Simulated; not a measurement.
The bohrium ion Bh103+, configuration [He] 2s2. Calculated with a radial shooting solver on a logarithmic mesh with Libxc functionals: scalar-relativistic Kohn-Sham, PBE, spin-polarised, spherical densities, point nucleus.

Unscreened Slater integrals over Kohn-Sham orbitals (eV). They are taken over the spin-up orbitals. Empty in this configuration: 2p.

| integral | value |
|---|---|
| F0(2s,2s) | 571.17 |
| F0(2s,1s) | 829.22 |
| G0(2s,1s) | 98.314 |
| F0(2s,2p) | 574.36 |
| G1(2s,2p) | 339.10 |
| F0(1s,1s) | 2509.5 |
| F0(1s,2p) | 808.69 |
| G1(1s,2p) | 148.83 |
| F0(2p,2p) | 587.46 |
| F2(2p,2p) | 274.93 |

Run time: the calculation behind this needed 0.08 s of wall time on one thread (processor not recorded).
